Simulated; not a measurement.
## Cost against result

Saddle point of CH4AlClF2, closed shell (CH₃AlF₂ ([CH3][Al]([F])[F]) + HCl → AlClF₂ ([F][Al]([F])[Cl]) + CH₄; bonds formed: C2–H5; dative contacts that become bonds: Al1–Cl6; bonds broken: Al1–C2, H5–Cl6), PBE0-D4/def2-TZVP structure:

Al1  (-1.059, 0.024, 0.072)
C2  (0.850, -0.573, -0.090)
F3  (-1.965, -0.160, -1.287)
F4  (-1.762, -0.235, 1.536)
H5  (0.571, 1.083, 0.023)
Cl6  (-0.247, 2.254, 0.093)
H7  (0.887, -1.368, 0.665)
H8  (1.782, -0.015, 0.076)
H9  (0.942, -1.011, -1.088)
(Å)

Barriers are electronic and count from the start structure reached by relaxing down the imaginary mode.

Basis: as named in each row; cores frozen in the correlated methods. B3LYP uses VWN-RPA correlation. Extrapolation: Hartree–Fock as exp(−7.88 √X), correlation as X^−2.97.

Times are rough, for one single point on 4 threads of a shared host (Intel Xeon).

The estimate by CCSD(T) at an estimated basis limit (MP2 extrapolated from triple and quadruple zeta, plus CCSD(T) − MP2 in triple zeta) is 54.3 kJ/mol.

```tsv
method	basis	time (s)	barrier (kJ/mol)	method less estimate
HF	STO-3G	under 1	98.1	43.8
PBE-D4	STO-3G	under 1	5.4	-48.9
SPW92	def2-SVP	1	13.5	-40.8
PBE-D4	def2-SVP	2	30.1	-24.2
B3LYP-D4	6-31G	2	74.7	20.4
PBE0-D4	def2-SVP	2	41.3	-13.0
SPW92	def2-TZVPP	2	17.0	-37.3
PBE-D4	def2-TZVPP	3	32.1	-22.2
BLYP-D4	def2-TZVPP	4	44.8	-9.5
BHLYP-D4	def2-TZVPP	4	62.5	8.2
B3LYP-D4	def2-TZVPP	5	51.0	-3.4
PBE0-D4	def2-TZVPP	6	40.8	-13.5
CAM-B3LYP-D4	def2-TZVPP	6	55.4	1.1
r2SCAN-D4	def2-TZVPP	6	35.0	-19.3
wB97M-V	def2-SVP	6	53.6	-0.8
CCSD(T)	def2-SVP	6	65.5	11.2
r2SCAN0-D4	def2-TZVPP	7	42.5	-11.8
RPA on PBE	def2-TZVPP	8	59.2	4.9
B2PLYP	def2-TZVPP	10	54.2	-0.1
PBE-QIDH	def2-TZVPP	10	48.3	-6.1
B97M-V	def2-TZVPP	10	50.1	-4.3
wB97X-V	def2-TZVPP	11	55.3	1.0
wB97M-V	def2-TZVPP	12	55.0	0.7
MP2	def2-QZVPP	36	48.8	-5.5
CCSD(T)	def2-TZVPP	140	57.0	2.7
```

All methods are single points on the PBE0-D4 structures.

No T1 diagnostic of these runs exceeds 0.012.

Hydrogen chloride, the by-product of chloride precursors, can attack films and sites by steps of this kind.

Labels in which every atom is bracketed show which atoms are joined, not bond orders.
